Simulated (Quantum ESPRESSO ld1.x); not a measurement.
The run below uses ld1.x (Quantum ESPRESSO 7.5).

```
 &input
    zed=70.0,
    iswitch=1,
    rel=1,
    lsd=1,
    dft='SLA-VWN',
    config='[Kr] 4d10 4f14 5s1.75 5p6 6s2 6p0.25 5d0 7s0 5f0 7p0',
    prefix='ld1',
    max_out_wfc=37,
    file_charge='ld1.rho',
 /
```

Command: `OMP_NUM_THREADS=1 ld1.x < ld1.in > ld1.out`

Output (excerpt):

```
     Program LD1 v.7.5 starts

     --------------------------- All-electron run ----------------------------

     scalar relativistic calculation

     atomic number is 70.00
     dft =SLA-VWN   lsd =1 sic =0 latt =0  beta=0.20 tr2=1.0E-14
     Exchange-correlation= SLA-VWN
                           (   1   2   0   0   0   0   0)
     mesh =2107 r(mesh) =  99.43506 a.u. xmin = -8.00 dx = 0.00800
     1 Ry =  13.60569312 eV, c = 137.03599908

     n l     nl                  e(Ry)          e(Ha)          e(eV)
     1 0     1S 1( 1.00)     -4497.6722     -2248.8361    -61193.9480
     2 0     2S 1( 1.00)      -762.2131      -381.1066    -10370.4379
     2 1     2P 1( 3.00)      -672.0309      -336.0155     -9143.4469
     3 0     3S 1( 1.00)      -171.8581       -85.9291     -2338.2489
     3 1     3P 1( 3.00)      -144.6777       -72.3388     -1968.4400
     4 0     4S 1( 1.00)       -33.8737       -16.9368      -460.8750
     4 1     4P 1( 3.00)       -24.9493       -12.4746      -339.4522
     3 2     3D 1( 5.00)      -111.5312       -55.7656     -1517.4590
     4 2     4D 1( 5.00)       -13.2044        -6.6022      -179.6553
     4 3     4F 1( 7.00)        -0.3757        -0.1878        -5.1114
     5 0     5S 1( 1.00)        -4.1911        -2.0956       -57.0230
     5 1     5P 1( 3.00)        -2.1555        -1.0778       -29.3274
     6 0     6S 1( 1.00)        -0.3423        -0.1711        -4.6566
     6 1     6P 1( 0.25)        -0.1111        -0.0555        -1.5110
     5 2     5D 1( 0.00)        -0.1210        -0.0605        -1.6457
     7 0     7S 1( 0.00)        -0.0181        -0.0091        -0.2467
     5 3     5F 1( 0.00)         0.0012         0.0006         0.0165
     7 1     7P 1( 0.00)         0.0000         0.0000         0.0000
     1 0     1S 2( 1.00)     -4497.6696     -2248.8348    -61193.9123
     2 0     2S 2( 1.00)      -762.2116      -381.1058    -10370.4170
     2 1     2P 2( 3.00)      -672.0294      -336.0147     -9143.4259
     3 0     3S 2( 1.00)      -171.8567       -85.9283     -2338.2289
     3 1     3P 2( 3.00)      -144.6762       -72.3381     -1968.4197
     4 0     4S 2( 1.00)       -33.8710       -16.9355      -460.8385
     4 1     4P 2( 3.00)       -24.9462       -12.4731      -339.4097
     3 2     3D 2( 5.00)      -111.5297       -55.7649     -1517.4389
     4 2     4D 2( 5.00)       -13.2002        -6.6001      -179.5981
     4 3     4F 2( 7.00)        -0.3681        -0.1840        -5.0080
     5 0     5S 2( 0.75)        -4.1753        -2.0877       -56.8084
     5 1     5P 2( 3.00)        -2.1417        -1.0709       -29.1398
     6 0     6S 2( 1.00)        -0.3348        -0.1674        -4.5551
     6 1     6P 2( 0.00)        -0.1028        -0.0514        -1.3985
     5 2     5D 2( 0.00)        -0.1130        -0.0565        -1.5377
     7 0     7S 2( 0.00)        -0.0153        -0.0077        -0.2087
     5 3     5F 2( 0.00)         0.0012         0.0006         0.0165
     7 1     7P 2( 0.00)         0.0000         0.0000         0.0000

     final scf error:  5.7E-15 reached in  38 iterations

     Etot =  -28101.405803 Ry,  -14050.702901 Ha, -382339.103680 eV
     Total magnetization:    0.50 Bohr mag.

     Ekin =   30620.448537 Ry,   15310.224269 Ha,  416612.426086 eV
     Encl =  -69186.349064 Ry,  -34593.174532 Ha, -941328.233660 eV
     Eh   =   11032.681325 Ry,    5516.340663 Ha,  150107.276434 eV
     Exc  =    -568.186602 Ry,    -284.093301 Ha,   -7730.572540 eV

     normalization and overlap integrals

     s(1S/1S) =  1.000000  <r> =   0.0197  <r2> =    0.0005  r(max) =   0.0124
     s(1S/2S) = -0.028123
     s(1S/3S) = -0.012272
     s(1S/4S) = -0.005954
     s(1S/5S) = -0.002370
     s(1S/6S) = -0.000676
     s(1S/7S) = -0.000223
     s(2S/2S) =  1.000000  <r> =   0.0834  <r2> =    0.0082  r(max) =   0.0708
     s(2S/3S) = -0.007783
     s(2S/4S) = -0.003606
     s(2S/5S) = -0.001423
     s(2S/6S) = -0.000406
     s(2S/7S) = -0.000133
     s(2P/2P) =  1.000000  <r> =   0.0742  <r2> =    0.0067  r(max) =   0.0575
     s(2P/3P) = -0.006207
     s(2P/4P) = -0.002713
     s(2P/5P) = -0.000934
     s(2P/6P) = -0.000206
     s(3S/3S) =  1.000000  <r> =   0.2169  <r2> =    0.0538  r(max) =   0.2002
     s(3S/4S) = -0.002582
     s(3S/5S) = -0.000988
     s(3S/6S) = -0.000281
     s(3S/7S) = -0.000092
     s(3P/3P) =  1.000000  <r> =   0.2164  <r2> =    0.0543  r(max) =   0.1970
     s(3P/4P) = -0.002187
     s(3P/5P) = -0.000731
     s(3P/6P) = -0.000161
     s(4S/4S) =  1.000000  <r> =   0.4882  <r2> =    0.2692  r(max) =   0.4563
     s(4S/5S) = -0.000677
     s(4S/6S) = -0.000190
     s(4S/7S) = -0.000062
     s(4P/4P) =  1.000000  <r> =   0.5186  <r2> =    0.3063  r(max) =   0.4750
     s(4P/5P) = -0.000506
     s(4P/6P) = -0.000111
     s(3D/3D) =  1.000000  <r> =   0.1961  <r2> =    0.0451  r(max) =   0.1600
     s(3D/4D) = -0.001574
     s(3D/5D) = -0.000248
     s(4D/4D) =  1.000000  <r> =   0.5605  <r2> =    0.3651  r(max) =   0.4904
     s(4D/5D) = -0.000185
     s(4F/4F) =  1.000000  <r> =   0.7824  <r2> =    0.8504  r(max) =   0.4826
     s(5S/5S) =  1.000000  <r> =   1.2043  <r2> =    1.6359  r(max) =   1.0656
     s(5S/6S) = -0.000097
     s(5S/7S) = -0.000032
     s(5P/5P) =  1.000000  <r> =   1.4418  <r2> =    2.3749  r(max) =   1.2306
     s(5P/6P) = -0.000051
     s(6S/6S) =  1.000000  <r> =   3.7551  <r2> =   16.1009  r(max) =   3.1377
     s(6S/7S) = -0.000011
     s(6P/6P) =  1.000000  <r> =   5.4833  <r2> =   34.7869  r(max) =   4.4616
     s(5D/5D) =  1.000000  <r> =   3.1910  <r2> =   13.1410  r(max) =   1.9887
     s(7S/7S) =  1.000000  <r> =  11.8620  <r2> =  164.0583  r(max) =   9.7718
     s(5F/5F) =  0.000000  <r> =   0.0000  <r2> =    0.0000  r(max) =  99.4351
     s(7P/7P) =  0.000000  <r> =   0.0000  <r2> =    0.0000  r(max) =  99.4351
     s(1S/1S) =  1.000000  <r> =   0.0197  <r2> =    0.0005  r(max) =   0.0124
     s(1S/2S) = -0.028123
     s(1S/3S) = -0.012272
     s(1S/4S) = -0.005954
     s(1S/5S) = -0.002369
     s(1S/6S) = -0.000679
     s(1S/7S) = -0.000211
     s(2S/2S) =  1.000000  <r> =   0.0834  <r2> =    0.0082  r(max) =   0.0708
     s(2S/3S) = -0.007783
     s(2S/4S) = -0.003607
     s(2S/5S) = -0.001422
     s(2S/6S) = -0.000407
     s(2S/7S) = -0.000126
     s(2P/2P) =  1.000000  <r> =   0.0742  <r2> =    0.0067  r(max) =   0.0575
     s(2P/3P) = -0.006207
     s(2P/4P) = -0.002713
     s(2P/5P) = -0.000933
     s(2P/6P) = -0.000206
     s(3S/3S) =  1.000000  <r> =   0.2169  <r2> =    0.0538  r(max) =   0.2002
     s(3S/4S) = -0.002583
     s(3S/5S) = -0.000987
     s(3S/6S) = -0.000282
     s(3S/7S) = -0.000087
     s(3P/3P) =  1.000000  <r> =   0.2164  <r2> =    0.0543  r(max) =   0.1970
     s(3P/4P) = -0.002187
     s(3P/5P) = -0.000730
     s(3P/6P) = -0.000161
     s(4S/4S) =  1.000000  <r> =   0.4882  <r2> =    0.2692  r(max) =   0.4563
     s(4S/5S) = -0.000677
     s(4S/6S) = -0.000191
     s(4S/7S) = -0.000059
     s(4P/4P) =  1.000000  <r> =   0.5186  <r2> =    0.3062  r(max) =   0.4750
     s(4P/5P) = -0.000505
     s(4P/6P) = -0.000111
     s(3D/3D) =  1.000000  <r> =   0.1961  <r2> =    0.0451  r(max) =   0.1600
     s(3D/4D) = -0.001575
     s(3D/5D) = -0.000247
     s(4D/4D) =  1.000000  <r> =   0.5604  <r2> =    0.3649  r(max) =   0.4904
     s(4D/5D) = -0.000185
     s(4F/4F) =  1.000000  <r> =   0.7817  <r2> =    0.8490  r(max) =   0.4826
     s(5S/5S) =  1.000000  <r> =   1.2048  <r2> =    1.6374  r(max) =   1.0656
     s(5S/6S) = -0.000098
     s(5S/7S) = -0.000030
     s(5P/5P) =  1.000000  <r> =   1.4434  <r2> =    2.3806  r(max) =   1.2306
     s(5P/6P) = -0.000051
     s(6S/6S) =  1.000000  <r> =   3.7484  <r2> =   16.0488  r(max) =   3.1377
     s(6S/7S) = -0.000010
     s(6P/6P) =  1.000000  <r> =   5.5245  <r2> =   35.4348  r(max) =   4.4616
     s(5D/5D) =  1.000000  <r> =   3.1951  <r2> =   13.1933  r(max) =   1.9887
     s(7S/7S) =  1.000000  <r> =  12.3245  <r2> =  177.9059  r(max) =  10.0092
     s(5F/5F) =  0.000000  <r> =   0.0000  <r2> =    0.0000  r(max) =  99.4351
     s(7P/7P) =  0.000000  <r> =   0.0000  <r2> =    0.0000  r(max) =  99.4351

     ------------------------ End of All-electron run ------------------------
```

Run on one thread of a shared host, so times are rough (Intel(R) Xeon(R) Processor @ 2.60GHz): 1.4 s of CPU time, 2.2 s wall, 38 iterations on 2107 mesh points.
